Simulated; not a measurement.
HfO (SMILES [O]=[Hf]), singlet, at a GFN2-xTB geometry (such geometries of metal compounds can be far from the true shape) (core potentials on Hf).

Input for the program:
Input:
```yaml
crystal:
  periodic: [false, false, false]
  atoms:
    - {symbol: Hf, position_ang: [-0.00000000, -0.00000000, -0.17306172]}
    - {symbol: O, position_ang: [0.00000000, 0.00000000, 1.55755544]}
basis:
  gaussian:
    orbitals: def2-TZVP
hamiltonian:
  xc: b3lyp
```

Q: What total energy does B3LYP/def2-TZVP give?

A: -123.278060 Ha

Q: What number of basis functions does B3LYP/def2-TZVP give?

A: 71
